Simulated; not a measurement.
The same ligand exchange along the group B, Ga, In.

Isolated molecules relaxed with PBE0-D4/def2-TZVP; ΔE leaves out vibrations. CCSD(T)/CBS adds triple-zeta CCSD(T) − MP2 to the extrapolated MP2 energy (def2 sets, frozen cores). This one scheme is used for every species. DFT in def2-TZVPP. B3LYP here is the variant with VWN-RPA as its local correlation; programs differ in this. def2 core potentials past Kr. For Ga, In outer-core shells are correlated without core-valence functions, which leaves a few kJ/mol of doubt a bond. Scalar relativity is left out up to krypton.

| reaction | B3LYP-D4 (kJ/mol) | ωB97M-V (kJ/mol) | PBE-D4 (kJ/mol) | RPA@PBE/def2-TZVPP (kJ/mol) | CCSD(T)/CBS(def2) (kJ/mol) |
| --- | --- | --- | --- | --- | --- |
| `CB(F)[SiH3]` + H–F → `FB(F)[SiH3]` + CH₄ | -161 | -159 | -152 | -158 | -153 |
| `[CH3][Ga]([F])[SiH3]` + H–F → `[F][Ga]([F])[SiH3]` + CH₄ | -113 | -109 | -104 | -105 | -100 |
| `[CH3][In]([F])[SiH3]` + H–F → `[F][In]([F])[SiH3]` + CH₄ | -95 | -90 | -88 | -80 | -84 |

Largest T1 diagnostic: 0.016, for `[F][In]([F])[SiH3]`.

Wall times of runs on species here (2 to 10 atoms): PBE-D4/def2-TZVPP single point (8 runs), 0.2 to 3.3 s each; PBE0-D4/def2-TZVP vibrational analysis (8 runs), 1.2 s to 2.4 min each. They ran on 2 to 4 threads of AMD EPYC 7R13 or Arm Neoverse N1 (where recorded). Some hosts were shared with other jobs. The program was a development build.
